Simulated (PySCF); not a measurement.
Mo (SMILES [Mo]), septet (core potentials on Mo).

Input for PySCF:
```python
from pyscf import gto, scf, dft

mol = gto.Mole()
mol.atom = '''
    Mo    0.00000000    0.00000000    0.00000000
'''
mol.basis = 'def2-sv(p)'
mol.ecp = {'Mo': 'def2-sv(p)'}
mol.spin = 6
mol.verbose = 4
mol.build()

mf = dft.UKS(mol)
mf.xc = 'pbe0'
mf.kernel()
```

Task: What does this run give for the total energy, HOMO energy?

Result: 
```
Quantity           Result
------------  -----------
total energy  -68.0823 Eh
HOMO energy      -5.21 eV
```

These values belong to the state on which the SCF converged, which isn't shown to be the lowest.
